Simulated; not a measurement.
The numbers below are computed, except where a source is named.
The dubnium ion Db12+, configuration [Hg] 5f(5/2: 6, 7/2: 5) 6p(1/2: 2, 3/2: 0) (not the ground configuration).

Level of theory: Dirac Kohn-Sham, relativistic LDA (MacDonald-Vosko exchange, VWN5 correlation), spin-unpolarised, spherical densities, finite nucleus; Fermi nuclear charge, rms radius 5.96 fm (estimated from 0.836 A^(1/3) + 0.57 fm) (a radial shooting solver on a logarithmic mesh with Libxc functionals).

Energy parts (hartree):
| part | energy |
|---|---|
| total | -39545.5139 |
| kinetic | 52589.7768 |
| electron-nucleus | -105374.5121 |
| Hartree | 13714.6930 |
| exchange-correlation | -475.4715 |

Orbitals (lengths in bohr, moments of r in powers of bohr; <r^-3> diverges for s and p1/2):
orbital  occ.  eigenvalue (hartree)  <r^-3>
1s1/2       2             -5876.080       -
2s1/2       2             -1164.562       -
2p1/2       2             -1130.830       -
2p3/2       4             -857.6988   57060
3s1/2       2             -311.8816       -
3p1/2       2             -295.9200       -
3p3/2       4             -230.7503   15040
3d3/2       4             -205.8803    2720
3d5/2       6             -193.7884    1917
4s1/2       2             -90.99679       -
4p1/2       2             -83.39974       -
4p3/2       4             -65.28546    4269
4d3/2       4             -53.39104   746.4
4d5/2       6             -50.25550   508.7
4f5/2       6             -34.50669   135.5
4f7/2       8             -33.60605   124.3
5s1/2       2             -27.48944       -
5p1/2       2             -24.22246       -
5p3/2       4             -19.24142    1170
5d3/2       4             -14.44577   181.4
5d5/2       6             -13.69956   121.5
5f5/2       6              -8.11632   22.94
5f7/2       5              -7.96870   20.79
6s1/2       2              -9.90084       -
6p1/2       2              -8.72547       -
6p3/2       0              -7.54225   282.8

The highest occupied level is 5f7/2 at -216.84 eV. The density falls to 0.001 e/bohr^3 at r = 2.27 bohr. Summed over all electrons, <r^2> = 24.54 bohr^2, which gives a Langevin (diamagnetic) susceptibility term of -19.4 x 10^-6 cm^3/mol. The electron density at the nucleus is 1.839e+07 e/bohr^3.

Timing: the calculation behind this took 0.25 s (wall time) on one thread (processor not recorded).
